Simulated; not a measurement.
Ac4+, 85 electrons, occupied as [Hg] 6p5. Method: scalar-relativistic Kohn-Sham, LDA (Slater exchange, Perdew-Wang correlation), spin-polarised, spherical densities, finite nucleus; open shells are filled with parallel spins first (spin-orbit coupling, left out, can overturn this in heavy ions); Fermi nuclear charge, rms radius 5.6697 fm; computed with a radial shooting solver on a logarithmic mesh with Libxc functionals.

Normalised radial functions P(r) = r R(r), r in bohr:

r         5p down    5d up  5d down
0.001015   0.0046   0.0000   0.0000
0.001182   0.0059   0.0000   0.0000
0.001365   0.0075   0.0000   0.0000
0.001576   0.0094   0.0001   0.0001
0.001835   0.0120   0.0001   0.0001
0.002119   0.0151   0.0002   0.0002
0.002448   0.0190   0.0002   0.0002
0.002849   0.0241   0.0003   0.0003
0.003291   0.0302   0.0005   0.0005
0.003831   0.0383   0.0007   0.0007
0.004424   0.0478   0.0011   0.0011
0.00511    0.0595   0.0016   0.0016
0.005948   0.0746   0.0023   0.0023
0.00687    0.0919   0.0034   0.0034
0.007934   0.1127   0.0049   0.0049
0.009236   0.1386   0.0073   0.0073
0.01067    0.1671   0.0105   0.0105
0.01232    0.1993   0.0150   0.0151
0.01434    0.2367   0.0218   0.0219
0.01656    0.2742   0.0309   0.0309
0.01913    0.3114   0.0433   0.0433
0.02227    0.3469   0.0611   0.0612
0.02572    0.3724   0.0837   0.0838
0.0297     0.3841   0.1128   0.1130
0.03457    0.3740   0.1519   0.1521
0.03993    0.3360   0.1970   0.1973
0.04611    0.2643   0.2494   0.2498
0.05368    0.1493   0.3101   0.3105
0.062      0.0062   0.3675   0.3680
0.07218   -0.1680   0.4194   0.4199
0.08336   -0.3327   0.4489   0.4495
0.09627   -0.4657   0.4461   0.4466
0.1121    -0.5325   0.3934   0.3939
0.1294    -0.4927   0.2867   0.2871
0.1495    -0.3363   0.1237   0.1238
0.174     -0.0580  -0.0958  -0.0959
0.201      0.2633  -0.3190  -0.3194
0.2321     0.5612  -0.5141  -0.5148
0.2702     0.7500  -0.6359  -0.6367
0.312      0.7332  -0.6282  -0.6290
0.3604     0.4989  -0.4798  -0.4804
0.4195     0.0569  -0.1827  -0.1828
0.4845    -0.4484   0.1868   0.1872
0.5595    -0.9144   0.5738   0.5746
0.6514    -1.2443   0.9199   0.9212
0.7523    -1.3428   1.1265   1.1279
0.8688    -1.2414   1.1860   1.1873
1.011     -0.9874   1.0995   1.1002
1.168     -0.6968   0.9172   0.9168
1.36      -0.4193   0.6780   0.6764
1.57      -0.2256   0.4579   0.4557
1.814     -0.1049   0.2773   0.2752
2.111     -0.0393   0.1435   0.1420
2.438     -0.0128   0.0670   0.0662
2.816     -0.0034   0.0269   0.0265
3.278     -0.0007   0.0085   0.0084
3.786     -0.0001   0.0023   0.0023
4.373     0.0000   0.0005   0.0005
5.09      0.0000   0.0001   0.0001
5.879     0.0000   0.0000   0.0000

5p down: eigenvalue -210.30 eV, 3 radial nodes at r = 0.0624, 0.179, 0.427 bohr, <r> = 0.804 bohr, 90 % of the charge inside 1.15 bohr. 5d up: eigenvalue -115.33 eV, 2 radial nodes at r = 0.163, 0.452 bohr, <r> = 0.959 bohr, 90 % of the charge inside 1.40 bohr. 5d down: eigenvalue -115.14 eV, 2 radial nodes at r = 0.163, 0.452 bohr, <r> = 0.957 bohr, 90 % of the charge inside 1.40 bohr.

Time and hardware: the run behind this needed 0.36 s on one thread (processor not recorded).
